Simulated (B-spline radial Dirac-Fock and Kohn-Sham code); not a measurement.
# Core and valence levels of Mt⁸²⁺

System: Mt⁸²⁺, configuration [Ar] 3d9 (predicted ground configuration); nuclear rms radius 6.0196 fm (A = 277).

Input of the calculation (task.json; shells as n, l, electrons):

```json
{"items": [{
  "Z": 109,
  "q": 82,
  "cfg": [[1, 0, 2], [2, 0, 2], [2, 1, 6], [3, 0, 2], [3, 1, 6], [3, 2, 9]],
  "A": 277,
  "rrms": 6.0196,
  "do": ["binding"]
}]}
```

Command: `python xray_run.py task.json out`

The computed values come from a B-spline atomic structure program: Dirac-Fock ΔSCF + Breit + QED. Electron correlation is not included. Energies are counted from the vacuum level.

All terms are in eV, carry their sign (relaxation lowers the binding energy) and add up to the binding energy; ⟨r⟩ is the mean radius of the orbital in the initial state.

```tsv
subshell	−ε (Koopmans)	relaxation	Breit	QED	binding energy	⟨r⟩ (bohr)
K (1s)	185319.0	-67.25	-880.19	-478.16	183893.4	0.010
L1 (2s)	42398.5	-22.17	-122.70	-90.34	42163.3	0.042
L2 (2p1/2)	41393.9	-28.47	-204.19	-17.35	41143.9	0.033
L3 (2p3/2)	32022.9	-19.55	-90.66	-14.00	31898.7	0.046
M1 (3s)	15594.3	-3.52	-29.66	-21.79	15539.3	0.110
M2 (3p1/2)	15145.4	-4.56	-47.89	-5.08	15087.8	0.102
M3 (3p3/2)	12755.9	-2.77	-20.67	-4.70	12727.8	0.122
M4,5 (3d)	11860.8	-3.80	-16.32	0.14	11840.9	0.110
```

For the deepest level, K (1s), the Breit terms make up -0.479 % of the binding energy, QED -0.260 % and orbital relaxation -0.037 %.

Going to the tabulated ground configuration of the next ion removes an electron from M4,5 (3d), computed at 11840.9 eV. NIST lists 11660 ± 170 eV as the ionisation energy of this species (theoretical), -180.86 eV from the computed value. Where a p, d or f shell is open in either ion the computed value averages over both j values and all terms, while the table refers to the lowest levels; that difference holds spin-orbit splitting (largest in heavy or highly charged ions), term energies where several electrons share open shells, and correlation, and it can reach 10 % or more.
